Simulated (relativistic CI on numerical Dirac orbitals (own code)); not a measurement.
Computed by Dirac-Coulomb-Breit CI, separate exchange-only KLI orbitals for each configuration, QED by a radiative potential, unscaled Slater integrals (own radial code, finite nucleus).

Configuration list (outside the closed core [Kr] 4d10 4f14): 5s2.5p6.5d4, 5s2.5p6.5d3.5f, 5s2.5p5.5d5, 5s2.5p6.5d3.5g, 5s2.5p6.5d3.6s, 5s2.5p5.5d4.5f, 5s.5p6.5d5, 5s2.5p6.5d2.5f.6s, 5s2.5p5.5d4.5g, 5s2.5p6.5d3.6p, 5s2.5p6.5d2.5f.5g, 5s.5p6.5d4.5f, 5s2.5p6.5d3.6d, 5s2.5p6.5d3.7s, 5s2.5p6.5d3.6g, 5s2.5p6.5d3.7p, 5s2.5p6.5d3.7d, 5s.5p6.5d4.6s, 5s2.5p6.5d3.8s, 5s2.5p6.5d2.6s2, 5s2.5p6.5d.5f.6s2, 5s2.5p6.5d.5g.6s2, 5s2.5p5.5d2.5f.6s2, 5p6.5d6, 5p5.5d7, 5p5.5d6.5f. Double excitations out of closed p, d and f shells are left out; levels of such configurations are missing from the list, as are those of other unlisted configurations, and high levels can miss mixing partners. These lack a partner that the ground configuration has and come out too high: 5s2.5p5.5d4.5g.

At this charge energies of transitions that change n are usually good to better than 1 %, and those within a shell (Δn = 0) to a few per cent.

Outline of the computed level scheme of Og XLVII. Lowest level of each configuration: 5s2.5p6.5d4 3P_0 at 0.000 eV; 5s2.5p5.5d5 3F°_4 at 243.512 eV; 5s2.5p6.5d3.5f 3H°_4 at 286.160 eV.

Some strong electric-dipole decays among the lowest 45 levels: 5s2.5p5.5d5 3D°_1 → 5s2.5p6.5d4 3P_0 (6.2e+11 s⁻¹); 5s2.5p5.5d5 3D°_1 → 5s2.5p6.5d4 5D_2 (2.7e+10 s⁻¹); 5s2.5p5.5d5 3P°_2 → 5s2.5p6.5d4 3F_3 (1.6e+10 s⁻¹); 5s2.5p5.5d5 3F°_4 → 5s2.5p6.5d4 3F_4 (1.5e+10 s⁻¹); 5s2.5p5.5d5 5P°_3 → 5s2.5p6.5d4 5D_2 (1.4e+10 s⁻¹); 5s2.5p5.5d5 5P°_2 → 5s2.5p6.5d4 5D_1 (1.1e+10 s⁻¹); 5s2.5p5.5d5 3D°_3 → 5s2.5p6.5d4 5D_2 (9.7e+09 s⁻¹); 5s2.5p5.5d5 3D°_3 → 5s2.5p6.5d4 3F_4 (8.3e+09 s⁻¹).

LS names give the leading component of a level, which can be under half, so a name can repeat, a term be missing and a line seem to break the LS rules.

Time and hardware: the run behind this took 32 s of wall time on one thread of Arm Neoverse N1. The host was shared with other jobs, which can slow a run.
